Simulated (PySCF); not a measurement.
Positional isomers: azulene chloro. Gas-phase values, no solvent. Strings in code marks are SMILES.

Level of theory: B3LYP-D3(BJ)/def2-TZVP // PBE0-D3(BJ)/def2-SVP (PySCF). All candidates: neutral, multiplicity 1. B3LYP has the VWN-RPA correlation part, as in Gaussian. 

| Property | Value |
|---|---|
| dipole moment | 2.68 D |
| HOMO–LUMO gap | 3.41 eV |
| LUMO | -2.41 eV |

Task: Which member has these values?
A. `Clc1ccc2cccccc1-2`
B. `Clc1cc2cccccc-2c1`
C. `Clc1ccccc2cccc1-2`

Result: B, `Clc1cc2cccccc-2c1`. The others give `Clc1ccc2cccccc1-2`: 2.35 D, 3.09 eV, -2.46 eV; `Clc1ccccc2cccc1-2`: 1.81 D, 3.30 eV, -2.44 eV
